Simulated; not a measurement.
Saddle point of CH$_{9}$NOSi, singlet (CH₇NOSi ([CH3][O][SiH2][NH2]) + H₂ → CH₆OSi ([CH3][O][SiH3]) + NH₃; bonds formed: Si1–H8, N2–H7; bonds broken: Si1–N2, H7–H8), PBE0-D4/def2-TZVP structure:

```csv
atom,x (Å),y (Å),z (Å)
Si1,-0.3508,-0.6613,0.5718
N2,1.4568,-1.1704,0.5665
O3,-1.0175,0.0181,-0.7660
C4,-1.0338,1.3629,-1.1757
H5,-0.7180,-0.3294,1.9723
H6,-0.9423,-2.0241,0.3714
H7,1.4574,0.0265,0.7488
H8,0.7102,0.8832,0.7164
H9,1.7616,-1.8746,1.2311
H10,1.8170,-1.3891,-0.3558
H11,-0.1468,1.9017,-0.8285
H12,-1.0717,1.3880,-2.2673
H13,-1.9221,1.8685,-0.7849
```

Energies are electronic, without zero-point energy. Barriers and step energies count from the start structure reached by relaxing down the imaginary mode; all methods use the PBE0-D4 structures, on which another method's saddle can fall below an end. Computed with an electronic-structure code (basis: def2-TZVPP, with def2-QZVPP for the basis limit); correlated methods freeze the cores. B3LYP uses VWN-RPA correlation. Extrapolation: Hartree–Fock as exp(−7.88 √X), correlation as X^−2.97.

```
      method  barrier (kcal/mol)  step energy (kcal/mol)
       SPW92               33.14                    3.97
      PBE-D4               41.74                    5.85
     BLYP-D4               47.33                    7.74
   r2SCAN-D4                   ?                    7.52
      B97M-V               46.25                    6.39
     PBE0-D4               45.05                    6.00
    B3LYP-D4                   ?                    7.65
  r2SCAN0-D4               47.86                    7.28
    BHLYP-D4               53.65                    7.63
CAM-B3LYP-D4                   ?                    7.70
     wB97X-V               50.25                    7.01
     wB97M-V               49.57                    6.95
      B2PLYP               51.46                    7.62
    PBE-QIDH               48.84                    6.70
  RPA on PBE               51.48                    6.55
          HF               64.97                    8.32
         MP2               51.55                    8.38
        CCSD               53.37                    6.96
     CCSD(T)               51.41                    7.03
```

Q: Fill in the withheld barriers. (Judge from chemistry; the value comes from the calculation.)

A: The calculation gives: CAM-B3LYP-D4 50.35; r2SCAN-D4 45.86; B3LYP-D4 49.54 kcal/mol. Each is the energy of the saddle less that of the start structure, by the same method.

For comparison, the barrier by CCSD(T) at an estimated basis limit (MP2 extrapolated from triple and quadruple zeta, plus CCSD(T) − MP2 in triple zeta) is 51.82 kcal/mol.

The T1 diagnostic stays at or below 0.012.

Labels in which every atom is bracketed show which atoms are joined, not bond orders.

For scale, one of the runs: CCSD(T)/def2-TZVPP, 261 basis functions, launched by `dft run in.yaml --threads 4 --pin off --events-out ev --progress --plain --max-ram 9574MiB`. Time: 2.2 min of wall clock on 4 CPU threads of an Arm Neoverse V1; the host was shared. Peak host memory: 6.2 GiB.
